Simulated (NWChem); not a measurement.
```
                       SMILES      formula  geometry optimised at
-  --------------------------  -----------  ---------------------
A          [SiH](F)(C[SiH3])F     CH6F2Si2    PBE-D3(BJ)/def2-SVP
B         [SiH3][O][GeH2][Cl]    GeSiH5OCl          PBE0/def2-SVP
C  [CH3][Al]([CH3])[O][SiH2]N  C2H10AlNOSi          PBE0/def2-SVP
D                  FC(OC)(F)F      C2H3F3O    PBE-D3(BJ)/def2-SVP
```

**Question.** Rank by vertical ionisation energy (ΔSCF), lowest first, as NWChem gives it at B3LYP/6-31G*. Flexible species stand in one conformer each, which need not be the lowest.

**Answer.** C (8.76 eV), B (10.37 eV), A (10.95 eV), D (11.78 eV)
